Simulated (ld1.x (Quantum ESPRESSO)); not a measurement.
An all-electron radial function and its pseudo partner (At (Z = 85))

Columns: radius, all-electron u(r) and pseudo u(r) of the 6p shell (level -23.36 eV) of astatine in the configuration [Xe] 4f14 5d10 6s2 6p3; LDA (PZ), scalar-relativistic, ultrasoft scheme, ld1.x (Quantum ESPRESSO) 7.5.

| r (bohr) | all-electron | pseudo |
| --- | --- | --- |
| 0.108 | -0.1626 | 0.0038 |
| 0.215 | 0.0943 | 0.0152 |
| 0.322 | 0.2395 | 0.0342 |
| 0.430 | 0.0366 | 0.0608 |
| 0.538 | -0.2166 | 0.0950 |
| 0.645 | -0.3595 | 0.1359 |
| 0.752 | -0.3732 | 0.1833 |
| 0.860 | -0.2890 | 0.2371 |
| 0.968 | -0.1483 | 0.2958 |
| 1.075 | 0.0131 | 0.3574 |
| 1.182 | 0.1739 | 0.4209 |
| 1.290 | 0.3221 | 0.4850 |
| 1.398 | 0.4492 | 0.5471 |
| 1.505 | 0.5519 | 0.6045 |
| 1.612 | 0.6317 | 0.6556 |
| 1.720 | 0.6907 | 0.6988 |
| 1.828 | 0.7302 | 0.7317 |
| 1.935 | 0.7528 | 0.7529 |
| 2.042 | 0.7616 | 0.7616 |
| 2.150 | 0.7587 | 0.7587 |
| 2.258 | 0.7464 | 0.7464 |
| 2.365 | 0.7269 | 0.7269 |
| 2.472 | 0.7018 | 0.7018 |
| 2.580 | 0.6722 | 0.6722 |
| 2.688 | 0.6396 | 0.6396 |
| 2.795 | 0.6054 | 0.6054 |

**Question.** How many radial nodes do the two functions have?

**Answer.** The all-electron 6p function has n − l − 1 = 4 (the table is too coarse to show those close to the nucleus); the pseudo-wave has 0, since the states of the same l below it are removed with the core.

**Question.** At about which radius was the pseudo-wave matched?

**Answer.** 2.00 bohr, where the columns begin to agree (steps of 0.11 bohr).

**Question.** Is the pseudo-wave norm-conserving?

**Answer.** No, it belongs to an ultrasoft set: the norm inside the radius is not constrained, and the difference is carried by the augmentation charge.

The calculation behind this needed 4.9 s of wall time on one thread (processor not recorded).
